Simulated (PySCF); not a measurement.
## TDDFT excited states: CH3AsCuNS

Species: CH₃AsCuNS (singlet state).
SMILES: `S=C=[N][Cu]<-[AsH3]`

Computed, not measured: TDDFT B3LYP/def2-SVPD, vertical, gas phase, core orbitals frozen in the response in PySCF. Isolated species at its PBE0-D3(BJ)/def2-SVP geometry, gas phase. Relativistic effects, spin–orbit coupling among them, are left out although an element past zinc is present.

Task: List the vertical singlet excitations with oscillator strengths and describe the spectrum.

Result: 

| state | E (eV) | ν̃ (cm⁻¹) | f | main configurations (H = HOMO, L = LUMO) |
| --- | --- | --- | --- | --- |
| S1 | 3.42 | 27560 | 0.0000 | H-1/H→L/L+1 (≥84%) |
| S2 | 3.44 | 27750 | 0.0000 | H-1/H→L/L+1 (≥86%) |
| S3 | 3.44 | 27760 | 0.0000 | H-1/H→L/L+1 (≥90%) |
| S4 | 3.70 | 29880 | 0.0053 | H-1/H→L+2 (≥96%) |
| S5 | 3.71 | 29890 | 0.0008 | H-1/H→L+2 (99%) |
| S6 | 3.79 | 30550 | 0.287 | H-1/H→L/L+1 (≥75%) |
| S7 | 5.06 | 40840 | 0.034 | H-2→L/L+1 (≥95%) |
| S8 | 5.07 | 40920 | 0.034 | H-2→L/L+1 (≥95%) |
| S9 | 5.11 | 41240 | 0.0000 | H-1/H→L+3 (≥48%), H-1/H→L+4 (≥24%) |
| S10 | 5.17 | 41730 | 0.0000 | H-1/H→L+4 (≥42%), H-1/H→L+3 (≥40%) |
| S11 | 5.18 | 41740 | 0.0001 | H-1/H→L+4 (≥43%), H-1/H→L+3 (≥38%) |
| S12 | 5.41 | 43620 | 0.017 | H-2→L+2 (85%) |
| S13 | 5.46 | 44010 | 0.0000 | H-3→L/L+1 (≥50%), H-4→L/L+1 (≥44%) |
| S14 | 5.46 | 44050 | 0.0003 | H-4→L/L+1 (≥49%), H-3→L/L+1 (≥42%) |

Triplets, Tamm–Dancoff:

| state | E (eV) | λ (nm) | main configurations (H = HOMO, L = LUMO) |
| --- | --- | --- | --- |
| T1 | 3.32 | 373.3 | H-1/H→L/L+1 (≥79%) |
| T2 | 3.36 | 368.6 | H-1/H→L/L+1 (≥86%) |
| T3 | 3.36 | 368.6 | H-1/H→L/L+1 (≥86%) |

The lowest singlet comes at 363 nm (330 kJ/mol) in the ultraviolet; it is dark (f under 0.0005); its leading configuration is HOMO-1/HOMO→LUMO/LUMO+1 (≥84%). The most intense listed level is S6 at 3.79 eV (327 nm, f = 0.287), 0.37 eV above S1. S2/S3, S4/S5, S7/S8, S10/S11 and S13/S14 lie within about 0.01 eV of each other in each set. For S1 the Löwdin share of copper is 4% in HOMO and 24% in LUMO. Weighted by f, the mean energy of these states is 4.09 eV. The oscillator strengths of these states sum to 0.378; summed over the whole spectrum of an exact calculation they would give the number of electrons, 94 (Thomas–Reiche–Kuhn). Of the 14 states listed, 4 reach f = 0.01 and 8 stay under 0.0005. No computed singlet lies in the visible range (380 to 750 nm); the lowest, at 363 nm, stands 0.15 eV above its violet end (3.26 eV). Orbitals of the list HOMO-3 to LUMO+2 that lie within 0.01 eV of each other are written together with a slash and their weights summed (≥ marks a lower bound); for degenerate orbitals outside that list single weights are arbitrary. The window holds the lowest 15 singlets. The highest level found (5.47 eV, f 0.0043 so far) is left out, since the window may have cut off a degenerate partner.

The TDDFT B3LYP/def2-SVPD run behind this (8 atoms in its input) took 39 s of wall time on one thread of Arm Neoverse V2, with a peak memory of 0.75 GiB. The host was shared with other jobs.
